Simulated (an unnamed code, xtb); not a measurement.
Two isomers of C4H10GeO

Structure X is `C/C=C(/C)[O][GeH3]`, a singlet and structure Y is `C/C=C/[O][GeH2][CH3]`, a singlet. Both are isolated molecules in the gas phase, relaxed with PBE-D3(BJ)/def2-SVP; the shapes shown needn't be the lowest conformers.

X (Å):

```xyz
16

C    -1.3251    0.6836   -2.5624
C    -1.8470   -0.2037   -1.4751
C    -1.3637   -0.2476   -0.2095
C    -1.9101   -1.1463    0.8651
Ge    0.9782    0.1799    1.3228
O    -0.3498    0.6068    0.1577
H    -2.0918    1.4160   -2.8993
H    -1.0359    0.1000   -3.4636
H    -0.4417    1.2533   -2.2163
H    -2.7017   -0.8610   -1.7027
H    -2.7564   -1.7510    0.4894
H    -2.2606   -0.5560    1.7392
H    -1.1366   -1.8532    1.2423
H     1.9280    1.3898    1.1943
H     0.4099    0.0559    2.7622
H     1.6524   -1.1478    0.8790
```

Y (Å):

```yaml
atoms:
  - { symbol: C, position_ang: [0.6481, -2.3074, -1.6423] }
  - { symbol: C, position_ang: [0.0132, -1.1888, -0.8692] }
  - { symbol: C, position_ang: [-1.3166, -1.1007, -0.6368] }
  - { symbol: C, position_ang: [-0.5693, 2.4899, -0.6932] }
  - { symbol: Ge, position_ang: [-1.1916, 1.3349, 0.7597] }
  - { symbol: O, position_ang: [-1.9961, -0.1497, 0.0494] }
  - { symbol: H, position_ang: [1.3874, -2.8693, -1.0300] }
  - { symbol: H, position_ang: [1.1989, -1.9383, -2.5354] }
  - { symbol: H, position_ang: [-0.1103, -3.0347, -1.9974] }
  - { symbol: H, position_ang: [0.6875, -0.4121, -0.4644] }
  - { symbol: H, position_ang: [-2.0027, -1.8780, -1.0261] }
  - { symbol: H, position_ang: [-0.0400, 0.8737, 1.6972] }
  - { symbol: H, position_ang: [-2.3595, 1.9601, 1.5585] }
  - { symbol: H, position_ang: [-1.4246, 2.7621, -1.3412] }
  - { symbol: H, position_ang: [-0.1251, 3.4158, -0.2769] }
  - { symbol: H, position_ang: [0.1903, 1.9670, -1.3040] }
```

Runs give these differences E(Y) − E(X): GFN2-xTB +0.243 eV; HF/STO-3G −0.291 eV (at GFN2-xTB geometries); r2SCAN-D4/def2-SVP −0.221 eV (at GFN2-xTB geometries).

Which of the two would you expect CCSD(T)/def2-SVP + ΔMP2/def2-TZVPP electronic energies to favour?

Structure Y; the calculation gives E(Y) − E(X) = −0.251 eV.

The same difference at several levels:

```csv
level,geometry,E(Y) − E(X) (eV),departure from the last row (eV),"job, with rough time for the two"
GFN2-xTB,GFN2-xTB,+0.243,+0.494,optimisation
HF/STO-3G,GFN2-xTB,−0.291,−0.041,"single point, 0.46 s"
r2SCAN-D4/def2-SVP,GFN2-xTB,−0.221,+0.030,"single point, 2.4 s"
PBE-D3(BJ)/def2-SVP,PBE-D3(BJ)/def2-SVP,−0.168,+0.083,"optimisation, 50 s"
HF/def2-SVP,PBE-D3(BJ)/def2-SVP,−0.163,+0.087,part of the CCSD(T) run
MP2/def2-SVP,PBE-D3(BJ)/def2-SVP,−0.142,+0.109,part of the CCSD(T) run
CCSD(T)/def2-SVP,PBE-D3(BJ)/def2-SVP,−0.120,+0.131,single point
CCSD(T)/def2-SVP + ΔMP2/def2-TZVPP,PBE-D3(BJ)/def2-SVP,−0.251,,"single point, 54 s"
```

As drawn, Y has 1 C–Ge, 1 C–H in place of 1 C–C, 1 Ge–H.

GFN2-xTB puts the two in the other order. The largest departure from CCSD(T)/def2-SVP + ΔMP2/def2-TZVPP is that of GFN2-xTB, 0.494 eV. The last row adds to CCSD(T) the change of the MP2 difference between the two basis sets, here −0.131 eV, a large step that makes the value less sure.

With thermal terms from frequencies at re-optimised GFN2-xTB minima (ideal gas, soft modes damped towards free rotors, one conformer each, 298.15 K, 1 atm): on the last row, ΔE + ΔZPE = −0.222, ΔH = −0.214, ΔG = −0.233 eV.

The correlated steps freeze 14 core orbitals; the filled d shell of Ge is correlated, in a basis made for valence electrons. Codes used: unnamed code, xtb 6.7.1; the last row on 4 threads of Intel(R) Xeon(R) Platinum 8375C CPU @ 2.90GHz (Ice Lake) on a shared host.
